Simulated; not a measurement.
Consider the cleavage of the Si–Si bond: `F[Si]([SiH3])([SiH3])Cl` + `CN[SiH2]F` → `CN([SiH3])[SiH2]F` + `F[SiH]([SiH3])Cl`.

Program: an electronic-structure code. Geometries: PBE0-D4/def2-TZVP. ΔE: electronic, gas phase. CCSD(T)/CBS is the MP2 limit (def2-TZVPP, def2-QZVPP) plus CCSD(T) − MP2 in def2-TZVPP, frozen cores. DFT in def2-TZVPP. One conformer a species, not always the lowest.

`F[Si]([SiH3])([SiH3])Cl`:

```xyz
11

F    -0.527   -1.937   -1.017
Si    0.111   -0.836   -0.040
Si    1.417    0.640   -1.311
Si   -1.599    0.115    1.250
Cl    1.378   -1.830    1.247
H     2.483   -0.111   -2.022
H     2.028    1.630   -0.386
H     0.561    1.355   -2.295
H    -2.574    0.809    0.368
H    -0.986    1.106    2.174
H    -2.291   -0.942    2.032
```

`CN[SiH2]F`:

```xyz
10

C     0.581    0.855   -0.956
N    -0.520    0.195   -0.286
Si   -0.385   -0.819    1.063
F     0.165   -2.294    0.744
H     0.918    0.320   -1.852
H     0.313    1.875   -1.246
H     1.432    0.924   -0.276
H    -1.372    0.173   -0.824
H    -1.737   -0.998    1.637
H     0.606   -0.231    1.995
```

`CN([SiH3])[SiH2]F`:

```xyz
13

C     1.447    0.445    0.077
N     0.072   -0.043   -0.043
Si   -0.975    0.887   -1.066
Si   -0.433   -1.343    0.938
F    -0.738   -0.897    2.448
H     2.085   -0.309    0.546
H     1.507    1.357    0.680
H     1.870    0.662   -0.910
H    -0.418    0.927   -2.446
H    -1.085    2.293   -0.588
H    -2.314    0.250   -1.064
H    -1.688   -1.901    0.393
H     0.670   -2.328    1.036
```

`F[SiH]([SiH3])Cl`:

Cartesian coordinates in Å:
```
F 0.541 -2.142 -0.448
Si 0.562 -0.580 -0.782
Si -0.737 0.583 0.777
Cl 2.502 0.066 -0.648
H 0.145 -0.429 -2.195
H -2.145 0.111 0.721
H -0.685 2.030 0.441
H -0.183 0.361 2.137
```

CCSD(T)/CBS gives -52.5 kJ/mol.

Task: Another level gave -35.8 kJ/mol. Which?
A. ωB97M-V/def2-TZVPP
B. PBE0-D4/def2-TZVPP
C. r2SCAN/def2-TZVPP
D. PBE/def2-TZVPP

Result: B. PBE0-D4 -35.8, PBE -27.7, r2SCAN -43.2, ωB97M-V -53.5 kJ/mol.

Largest T1 diagnostic among the species: 0.013.

From PBE to PBE0 (25 % exact exchange), in def2-TZVPP and without D4, ΔE moves by −7.3 kJ/mol.

CCSD(T)/CBS has its own doubt, a few kJ/mol and more with outer-core shells, so smaller differences from it don't rank the levels.

Wall times of runs on species here (8 to 13 atoms): PBE0-D4/def2-TZVPP single point (4 runs), 1.7 to 4.7 s each on 2 to 4 threads; B97M-V/def2-TZVPP single point (3 runs), 3.7 to 15 s each on 2 to 4 threads; wB97M-V/def2-TZVPP single point (4 runs), 5.5 to 17 s each on 2 to 4 threads; PBE0-D4/def2-TZVP relaxation (4 runs), 12 to 42 s each on 2 to 4 threads; CCSD(T)/def2-TZVPP single point (4 runs), 12 s to 2.1 min each on 2 to 4 threads, plus one NVIDIA H100 GPU for one of the runs; PBE0-D4/def2-TZVP vibrational analysis (3 runs), 77 s to 3.2 min each on 2 to 4 threads. They ran on various AMD EPYC and Intel Xeon processors (where recorded). Some hosts and some GPUs were shared with other jobs. The program was a development build.
